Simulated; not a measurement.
The numbers below are computed, except where a source is named.
Task: Excited configurations of Fr2+: one electron is placed in a higher orbital outside [Hg] 6p4. The ground configuration is [Hg] 6p5. Code: a radial shooting solver on a logarithmic mesh with Libxc functionals. Model: scalar-relativistic Kohn-Sham, SCAN, spin-unpolarised, spherical densities, finite nucleus; meta-GGA in the generalised Kohn-Sham scheme; Fermi nuclear charge, rms radius 5.6951 fm. Excitation = E - E(ground); binding = E(ion) - E, where the ion is the core of charge +3; n* = 3/sqrt(2 binding) in atomic units, and the quantum defect is n - n*.

outer orbital  excitation (eV)  binding (eV)     n*  quantum defect  eigenvalue (eV)  <r> (bohr)
5f                      20.748        11.382  3.280           1.720           -7.534       2.735
6f                      25.354         6.776  4.251           1.749           -5.484       7.035
7p                      20.121        12.009  3.193           3.807          -10.249       4.953
7d                      24.121         8.009  3.910           3.090           -6.683       6.876
7f                      27.649         4.481  5.228           1.772           -3.758       11.78

Estimate the row for 6d.

Result: excitation (eV) 16.754; binding (eV) 15.376; n* 2.822; quantum defect 3.178; eigenvalue (eV) -12.215; <r> (bohr) 3.192. The Delta-SCF ionisation energy is 32.130 eV (NIST Atomic Spectra Database: 34 eV, semi-empirical). Self-interaction in the functional shifts the binding energies and quantum defects, so they are the method's values and not measured ones. Spin polarisation and multiplet splitting are left out, so open shells lie too high by an amount that depends on their filling. Spin-orbit splitting is averaged out at the scalar-relativistic level.

Beside tabulated values, note that spin-unpolarised runs miss the spin-polarisation part of the exchange energy of open shells, and scalar-relativistic runs lack spin-orbit coupling.

Timing: 8 timed runs behind this took 0.15 to 0.16 s of wall time each (median 0.15 s), on one thread of Arm Neoverse V2. The hosts were shared with other jobs, which can slow a run.
